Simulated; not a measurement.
`CC[O][Sn]([CH3])([Cl])[Cl]` + CH₄ → `[CH3][Sn]([CH3])([Cl])[Cl]` + `CCO` at 298.15 K and 1 bar (formal exchange of groups at the Sn–O bond).

Computed with an electronic-structure code on PBE0-D4/def2-TZVP structures; ΔE is electronic, products minus reactants. CCSD(T)/CBS adds triple-zeta CCSD(T) − MP2 to the extrapolated MP2 energy (def2 sets, frozen cores). This one scheme is used for every species. def2 core potentials past Kr. For Sn outer-core shells are correlated without core-valence functions, which leaves a few kJ/mol of doubt a bond. One conformer a species, not always the lowest.

```csv
species,CCSD(T)/CBS energy (Eh),H − E (kJ/mol),S (J/(mol·K))
`CC[O][Sn]([CH3])([Cl])[Cl]`,-1327.85357,318.7,469.9
CH₄,-40.46206,127.4,186.2
`[CH3][Sn]([CH3])([Cl])[Cl]`,-1213.41687,223.0,408.0
`CCO`,-154.88256,224.1,269.4
```

H − E and S are ideal-gas, rigid-rotor, harmonic terms from PBE0-D4/def2-TZVP, for one conformer and one mirror image of each species. 1 Eh = 2625.50 kJ/mol, R = 8.31446 J/(mol·K).

Task: By hand: ΔE, ΔH, ΔS and ΔG.

Result: ΔE = (-1213.41687) + (-154.88256) − (-1327.85357) − (-40.46206) = 0.01620 Eh = 42.5 kJ/mol. Δ(H − E) = 223.0 + 224.1 − 318.7 − 127.4 = 1.0, so ΔH = 43.5 kJ/mol. ΔS = 408.0 + 269.4 − 469.9 − 186.2 = 21.3 J/(mol·K). ΔG = 43.5 − 298.15 × (21.3)/1000 = 37.1 kJ/mol.

Task: By hand: the equilibrium constant, and the temperature at which ΔG would vanish if ΔH and ΔS stayed fixed.

Result: log₁₀ K = −ΔG/(RT ln 10) = -6.5. ΔG = 0 at ΔH/ΔS = 2042 K.

ΔH outweighs TΔS. A doubt of 5 kJ/mol in ΔE shifts log₁₀ K by 0.9 here. Other conformers and mirror images would add mixing entropy, several J/(mol·K) or more a flexible species. Modes under 60 cm⁻¹, often nearly free rotors, make the harmonic entropy too high. These are equilibria of isolated gas molecules and say nothing of rates. Largest T1 diagnostic: 0.012 (customary marks: 0.02 for closed shells, 0.045 for open ones).

Wall-clock times of runs on species here (5 to 15 atoms): PBE0-D4/def2-TZVP relaxation (4 runs), 0.85 to 50 s each on 2 to 3 threads, plus one NVIDIA H100 GPU for 2 of the runs; PBE0-D4/def2-TZVP vibrational analysis (4 runs), 1.7 s to 2.4 min each on 2 to 3 threads, plus one NVIDIA H100 GPU for 2 of the runs. The processor was AMD EPYC 7R13 (where recorded). Some hosts and some GPUs were shared, so the times are rough. The program was a development build.
